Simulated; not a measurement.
System: SiN2H6, charge 0, singlet. SiN2H6 (SMILES N[SiH2]N).
B3LYP-D3(BJ)/def2-TZVP minimum from the program:
```xyz
9

Si    -0.0549     0.4448     0.2234
N      1.4393    -0.3000    -0.1679
N     -1.3299    -0.5867    -0.2774
H     -0.3401     0.6701     1.6653
H      0.0385     1.7732    -0.4383
H      1.6856    -1.2152     0.1733
H      2.2496     0.2517    -0.3971
H     -2.2057    -0.6073     0.2185
H     -1.4254    -0.8934    -1.2321
```
Charge 0, spin multiplicity 1.

Total energies in cc-pV(D+d)Z, 20 correlated electrons, 7 frozen orbitals. Open shells are spin-unrestricted; no spin-orbit coupling. Cores are frozen in correlated methods. No relativity.

```json
[
 {"method": "HF", "program": "unnamed code", "energy (Eh)": "-401.38907", "minus CCSDT(Q) (mEh)": "500.78"},
 {"method": "MP2", "program": "unnamed code", "energy (Eh)": "-401.83787", "minus CCSDT(Q) (mEh)": "51.97"},
 {"method": "CCSD", "program": "unnamed code", "energy (Eh)": "-401.87678", "minus CCSDT(Q) (mEh)": "13.06"},
 {"method": "CCSD(T)", "program": "unnamed code", "energy (Eh)": "-401.88806", "minus CCSDT(Q) (mEh)": "1.79"},
 {"method": "CCSDT(Q)", "program": "unnamed code", "energy (Eh)": "-401.88984", "minus CCSDT(Q) (mEh)": "0.00"}
]
```

Rough core times of the program's runs on a shared machine: CCSD(T) under 20 s, CCSDT(Q) 10 min.
